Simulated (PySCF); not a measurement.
## Finite-field polarisability of Po- (polonium, charge -1)

[Xe] 4f14 5d10 6s2 6p5, 2P determinant. Calculation: PySCF 2.14, in aug-cc-pwCVTZ-PP with ECP60MDF (8s7p6d4f1g, 96 functions); scalar relativity through the core potential. Frozen: 5s2 5p6 5d10. Energy changes in a uniform field (μhartree):

```csv
axis,F (au),HF,MP2,CCSD,CCSD(T)
x,0.0016,-96.041,-102.467,-102.609,-104.256
x,0.0032,-384.330,-410.055,-410.644,-417.244
y,0.0014,-99.944,-106.816,-106.747,-109.125
y,0.0028,-400.054,-427.532,-427.311,-436.827
z,0.0014,-99.944,-106.816,-106.747,-109.125
z,0.0028,-400.054,-427.532,-427.311,-436.827
```

Task: Derive α along x at CCSD(T) from the two fields.

Result: With ΔE = −αF²/2 − γF⁴/24, α = −(16 ΔE(F) − ΔE(2F))/(6F²) = 81.44 bohr³.

Task: And the mean polarisability at each level?

Result: HF 92.98, MP2 99.33, CCSD 99.32, CCSD(T) 101.4 bohr³.

The polarisability of an anion needs two sets of diffuse s and p functions; this basis lacks them, so these values show the method and not the converged property.

Spin-orbit coupling, absent here, splits the open shell strongly.
